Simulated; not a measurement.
One change: `C[O][Mo](=[O])(=[O])[O]C` becomes `C[O][Mo](=[O])(=[O])[F]`.

PBE0-D4/def2-TZVP geometries, multiplicity 1. Each molecule was computed in one conformer, which needn't be the lowest.

Elements past krypton have def2 core potentials.

```tsv
property	`C[O][Mo](=[O])(=[O])[O]C`
LUMO energy (ωB97M-V/def2-TZVPP) / eV	0.38
HOMO–LUMO gap (PBE/def2-TZVPP) / eV	4.67
LUMO energy (PBE0/def2-TZVPP) / eV	-1.74
zero-point energy (PBE0-D4/def2-TZVP) / kJ/mol	237.1
HOMO energy (B3LYP/def2-TZVPP) / eV	-8.49
size of the dipole moment (PBE/def2-TZVPP) / D	3.32
```

Problem. Give the same properties after the change, and the shifts. (An estimate is asked.)

Solution. The program gave:
```json
{"property": "LUMO energy (ωB97M-V/def2-TZVPP) / eV", "`C[O][Mo](=[O])(=[O])[F]`": "-0.23", "shift": "-0.61"}
{"property": "HOMO–LUMO gap (PBE/def2-TZVPP) / eV", "`C[O][Mo](=[O])(=[O])[F]`": "4.56", "shift": "-0.11"}
{"property": "LUMO energy (PBE0/def2-TZVPP) / eV", "`C[O][Mo](=[O])(=[O])[F]`": "-2.40", "shift": "-0.66"}
{"property": "zero-point energy (PBE0-D4/def2-TZVP) / kJ/mol", "`C[O][Mo](=[O])(=[O])[F]`": "133.5", "shift": "-103.6"}
{"property": "HOMO energy (B3LYP/def2-TZVPP) / eV", "`C[O][Mo](=[O])(=[O])[F]`": "-9.06", "shift": "-0.57"}
{"property": "size of the dipole moment (PBE/def2-TZVPP) / D", "`C[O][Mo](=[O])(=[O])[F]`": "3.64", "shift": "0.32"}
```

With PBE0 the HOMO falls by 0.58 eV and the LUMO falls by 0.66 eV, so the gap narrows by about 0.08 eV. PBE moves the HOMO by -0.52 eV and ωB97M-V by -0.61 eV. The zero-point energy changes by -103.6 kJ/mol with -12 modes. Dipoles are sizes alone; their direction can turn.

B3LYP here is the variant with VWN-RPA as its local correlation; programs differ in this.

Positive LUMOs are unbound, so they and the gaps depend on the basis.

Wall-clock times of runs on species here (9 to 13 atoms): PBE0-D4/def2-TZVPP single point (2 runs), 3.7 to 9.5 s each on 2 to 4 threads, plus one NVIDIA H100 GPU for one of the runs; PBE0-D4/def2-TZVP vibrational analysis (2 runs), 2.2 to 2.7 min each on 2 to 4 threads, plus one NVIDIA H100 GPU for one of the runs. They ran on AMD EPYC 7R13 or Arm Neoverse V1. The hosts and some GPUs were shared with other jobs. The program was a development build.
